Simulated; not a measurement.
Start from `C[SiH](S)[SeH]` and change one atom or group to get `C[SiH](S)CS`.

PBE0-D4/def2-TZVP geometries, multiplicity 1. Each molecule was computed in one conformer, which needn't be the lowest.

Scalar relativity is left out up to krypton. Spin–orbit coupling is left out; it splits and shifts lone-pair levels of the heavy atoms by tenths of an eV.

| property | `C[SiH](S)[SeH]` |
| --- | --- |
| LUMO energy (B3LYP/def2-TZVPP) / eV | -0.23 |
| size of the dipole moment (PBE/def2-TZVPP) / D | 2.14 |
| HOMO energy (PBE0/def2-TZVPP) / eV | -7.11 |
| HOMO energy (B3LYP/def2-TZVPP) / eV | -6.87 |
| HOMO energy (ωB97M-V/def2-TZVPP) / eV | -9.27 |
| size of the dipole moment (ωB97M-V/def2-TZVPP) / D | 2.21 |

(1) What does the change do to each property? (Estimate.)

## Answers

(1) The program gave:
```
                                          property  `C[SiH](S)CS`  shift
               LUMO energy (B3LYP/def2-TZVPP) / eV          -0.10   0.13
    size of the dipole moment (PBE/def2-TZVPP) / D           0.54  -1.60
                HOMO energy (PBE0/def2-TZVPP) / eV          -6.79   0.32
               HOMO energy (B3LYP/def2-TZVPP) / eV          -6.56   0.31
             HOMO energy (ωB97M-V/def2-TZVPP) / eV          -8.98   0.29
size of the dipole moment (ωB97M-V/def2-TZVPP) / D           0.50  -1.71
```

With PBE0 the HOMO rises by 0.32 eV and the LUMO rises by 0.15 eV, so the gap narrows by about 0.17 eV. PBE moves the HOMO by 0.39 eV and ωB97M-V by 0.29 eV. Dipoles are sizes alone; their direction can turn.

B3LYP here is the variant with VWN-RPA as its local correlation; programs differ in this.

Positive LUMOs are unbound, so they and the gaps depend on the basis.

Wall times of runs on species here (10 to 13 atoms): PBE0-D4/def2-TZVPP single point (2 runs), 4.2 to 5.5 s each; wB97M-V/def2-TZVPP single point (2 runs), 15 to 18 s each; PBE0-D4/def2-TZVP relaxation (2 runs), 40 s each. They ran on 4 threads of Arm Neoverse V1. The hosts were shared, and the program was a development build.
